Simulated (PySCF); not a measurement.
One molecule, a ladder of functionals, a line

Molecule: SMILES C=C[S][GeH2][Cl], C$_{2}$H$_{5}$ClGeS.

Atom-mapped SMILES (the numbers label the heavy atoms): `[CH2:1]=[CH:2][S:3][GeH2:4][Cl:5]`; H(Xn) means a hydrogen on atom n. Ha(C1) is cis to S3; Hb(C1) is trans to S3.

GIAO shieldings (ppm, equivalent atoms averaged) in PySCF on the PBE0-D3(BJ)/def2-SVP geometry, basis pcSseg-2, gas phase, non-relativistic:

```tsv
functional	exact exchange (%)	σ(S3)	σ(Ge4)	σ(Cl5)
BLYP	0	413.6	1228.2	845.4
BP86	0	440.0	1246.2	860.1
PBE	0	446.0	1259.9	863.5
B3LYP	20	453.2	1283.7	883.7
PBE0	25	492.8	1328.5	908.0
BHandHLYP	50	505.5	1368.7	929.3
HF	100	589.2	1509.6	989.2
```

Task: Fit each shielding as a line in the percentage of exact exchange.

Result: σ(S3) = 434.1 + 1.55 x (rms 12.9 ppm); σ(Ge4) = 1244.5 + 2.63 x (rms 12.4 ppm); σ(Cl5) = 859.7 + 1.34 x (rms 8.2 ppm). The functionals also differ in their semilocal parts, which the line can't hold; Hartree–Fock has no correlation at all.

Task: What does the line predict for mPW1PW91 (25 %), and what does the run give?

Result: σ(S3): 472.9 predicted, 488.6 computed; σ(Ge4): 1310.2 predicted, 1321.1 computed; σ(Cl5): 893.2 predicted, 906.6 computed ppm.

Time and hardware: 8 timed runs behind this (inputs of 10 atoms) took 32 to 50 s of wall time each (median 41 s), on one thread of Arm Neoverse V2. Of these: HF/pcSseg-2 NMR shielding, 32 s; PBE0/pcSseg-2 NMR shielding, 37 s; BLYP/pcSseg-2 NMR shielding, 48 s; PBE/pcSseg-2 NMR shielding, 50 s. This isn't a like-for-like benchmark. The hosts were shared with other jobs.
